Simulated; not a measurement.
All-electron atom: Bh I in [Rn] 5f14 6d5 7s2 (the NIST ground configuration).

Method: scalar-relativistic Kohn-Sham, PBEsol, spin-polarised, spherical densities, finite nucleus; open shells are filled with parallel spins first (spin-orbit coupling, left out, can overturn this in heavy ions); Fermi nuclear charge, rms radius 5.97 fm (estimated from 0.836 A^(1/3) + 0.57 fm); computed with a radial shooting solver on a logarithmic mesh with Libxc functionals.

Energy parts (eV):
| part | energy |
|---|---|
| total | -1128473.27 |
| kinetic | 1439014.38 |
| electron-nucleus | -2958999.93 |
| Hartree | 408278.61 |
| exchange-correlation | -16766.33 |

Orbitals (lengths in bohr, moments of r in powers of bohr; r(max) is where P^2 peaks; r(90%) holds 90 % of the orbital's charge):
| orbital | occ. | eigenvalue (eV) | r(90%) | <r^4> | r(max) |
|---|---|---|---|---|---|
| 1s up | 1 | -169811.0 | 0.0202 | 8.315e-08 | 0.005942 |
| 1s down | 1 | -169811.0 | 0.0202 | 8.315e-08 | 0.005942 |
| 2s up | 1 | -33806.07 | 0.0707 | 0.00001045 | 0.03749 |
| 2s down | 1 | -33805.97 | 0.0707 | 0.00001045 | 0.03749 |
| 2p up | 3 | -26207.06 | 0.0725 | 0.00001161 | 0.03390 |
| 2p down | 3 | -26206.97 | 0.0725 | 0.00001161 | 0.03390 |
| 3s up | 1 | -8936.563 | 0.172 | 0.0003693 | 0.1077 |
| 3s down | 1 | -8936.525 | 0.172 | 0.0003693 | 0.1077 |
| 3p up | 3 | -6893.821 | 0.187 | 0.0005121 | 0.1147 |
| 3p down | 3 | -6893.783 | 0.187 | 0.0005121 | 0.1147 |
| 3d up | 5 | -5527.681 | 0.177 | 0.0004076 | 0.09467 |
| 3d down | 5 | -5527.610 | 0.177 | 0.0004076 | 0.09467 |
| 4s up | 1 | -2478.800 | 0.356 | 0.006977 | 0.2386 |
| 4s down | 1 | -2478.715 | 0.356 | 0.006977 | 0.2386 |
| 4p up | 3 | -1816.271 | 0.397 | 0.01078 | 0.2633 |
| 4p down | 3 | -1816.193 | 0.397 | 0.01077 | 0.2633 |
| 4d up | 5 | -1295.880 | 0.419 | 0.01313 | 0.2658 |
| 4d down | 5 | -1295.787 | 0.419 | 0.01312 | 0.2658 |
| 4f up | 7 | -794.0805 | 0.415 | 0.01240 | 0.2250 |
| 4f down | 7 | -793.9930 | 0.415 | 0.01240 | 0.2250 |
| 5s up | 1 | -607.4576 | 0.698 | 0.1055 | 0.4789 |
| 5s down | 1 | -607.2568 | 0.698 | 0.1055 | 0.4789 |
| 5p up | 3 | -389.9875 | 0.807 | 0.1872 | 0.5430 |
| 5p down | 3 | -389.8130 | 0.807 | 0.1872 | 0.5430 |
| 5d up | 5 | -205.1351 | 0.938 | 0.3384 | 0.6002 |
| 5d down | 5 | -204.9581 | 0.938 | 0.3371 | 0.6003 |
| 5f up | 7 | -35.9979 | 1.28 | 1.241 | 0.6864 |
| 5f down | 7 | -35.5062 | 1.27 | 1.177 | 0.6858 |
| 6s up | 1 | -97.6261 | 1.49 | 2.195 | 0.9760 |
| 6s down | 1 | -96.6314 | 1.48 | 2.135 | 0.9734 |
| 6p up | 3 | -44.3143 | 1.92 | 6.024 | 1.192 |
| 6p down | 3 | -42.3499 | 1.90 | 5.788 | 1.184 |
| 6d up | 5 | -5.3288 | 3.38 | 60.23 | 1.670 |
| 6d down | 0 | -2.7207 | 3.75 | 99.66 | 1.654 |
| 7s up | 1 | -8.0491 | 4.13 | 126.6 | 2.413 |
| 7s down | 1 | -5.8492 | 4.48 | 175.4 | 2.487 |

The highest occupied level is 6d up at -5.329 eV. For comparison, the ionisation energy in NIST's Atomic Spectra Database is 7.7 eV (semi-empirical). In exact Kohn-Sham theory the highest level is minus the ionisation energy, but local and semilocal functionals leave it too shallow, through self-interaction and a potential that decays too fast; potentials with the right tail come closer.

The calculation behind this took 0.46 s of wall time on one thread (processor not recorded).
